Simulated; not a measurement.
Species: technetium atom, Tc, net charge 0, sextet state.

Property: electron affinity (to the quintet state of charge -1; a negative value means that the extra electron is unbound and the number depends on the basis; each state is the SCF solution reached for its spin; the UHF <S^2> is 6.11 for the quintet (pure: 6.00); for the quintet the Hartree-Fock reference is unstable and T1 is 0.051), in eV. Correlated levels leave the core frozen unless marked. UHF or UKS for open shells. No spin-orbit coupling. Frozen are the shells of the preceding noble gas and the d and f shells that filled before the atom's block. In def2 rows, elements after Kr have scalar-relativistic effective core potentials. Anions need diffuse functions: def2-D sets add few. 

```json
[
 {"level": "PBE0/def2-TZVPD", "program": "unnamed code", "electron affinity (eV)": "?"},
 {"level": "wB97M-V/def2-TZVPD", "program": "unnamed code", "electron affinity (eV)": "0.05"},
 {"level": "wB97X/def2-TZVPD", "program": "unnamed code", "electron affinity (eV)": "0.18"},
 {"level": "B2PLYP/def2-TZVPD", "program": "unnamed code", "electron affinity (eV)": "0.00"},
 {"level": "CCSD/def2-TZVPPD", "program": "unnamed code", "electron affinity (eV)": "?"},
 {"level": "CCSD/def2-QZVPPD", "program": "unnamed code", "electron affinity (eV)": "0.09"}
]
```

Task: What belongs in the gaps?

Result: 
- PBE0/def2-TZVPD, electron affinity (eV): 0.27
- CCSD/def2-TZVPPD, electron affinity (eV): -0.23

The program is an electronic-structure code.
